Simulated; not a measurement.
Md+, configuration [Xe] 4f(up 7, down 6) 5d10 5f13 6s2 6p6 7s2 (not the ground configuration).

Method: scalar-relativistic Kohn-Sham, PBE, spin-polarised, spherical densities, point nucleus; open shells are filled with parallel spins first (spin-orbit coupling, left out, can overturn this in heavy ions); computed with a radial shooting solver on a logarithmic mesh with Libxc functionals.

Energy parts (hartree):
total: -35631.6085
kinetic: 44073.6196
electron-nucleus: -92119.4610
Hartree: 12973.6764
exchange-correlation: -559.4435

Orbitals (lengths in bohr, moments of r in powers of bohr):
orbital  occ.  eigenvalue (hartree)      <r>   <1/r>
1s up       1             -5392.409  0.01176   148.2
1s down     1             -5392.409  0.01176   148.2
2s up       1             -1047.516  0.04938   34.91
2s down     1             -1047.514  0.04938   34.91
2p up       3             -835.6208  0.04751   27.27
2p down     3             -835.6185  0.04751   27.27
3s up       1             -273.3002   0.1278   12.70
3s down     1             -273.2465   0.1278   12.71
3p up       3             -215.7950   0.1346   10.60
3p down     3             -215.7356   0.1346   10.60
3d up       5             -173.5376   0.1231   9.712
3d down     5             -173.4907   0.1231   9.713
4s up       1             -74.19836   0.2737   5.579
4s down     1             -74.12114   0.2737   5.578
4p up       3             -55.44774   0.2993   4.758
4p down     3             -55.37737   0.2993   4.757
4d up       5             -39.31759   0.3087   4.295
4d down     5             -39.24855   0.3088   4.293
4f up       7             -23.19569   0.2969   3.960
4f down     6             -23.11557   0.2971   3.958
5s up       1             -17.56310   0.5512   2.602
5s down     1             -17.52423   0.5513   2.601
5p up       3             -11.48121   0.6264   2.199
5p down     3             -11.44528   0.6266   2.199
5d up       5              -5.87106   0.7194   1.856
5d down     5              -5.83672   0.7197   1.855
5f up       7              -0.74605    1.008   1.319
5f down     6              -0.71790    1.014   1.313
6s up       1              -2.76664    1.206   1.105
6s down     1              -2.74398    1.209   1.102
6p up       3              -1.35824    1.534  0.8430
6p down     3              -1.34395    1.539  0.8396
7s up       1              -0.41269    3.244  0.3848
7s down     1              -0.41062    3.255  0.3834

The highest occupied level is 7s down at -11.173 eV. Spin moment in Bohr magnetons: 2. The density falls to 0.001 e/bohr^3 at r = 4.61 bohr.

Cost: the run behind this took 0.53 s of wall time on one thread (processor not recorded).
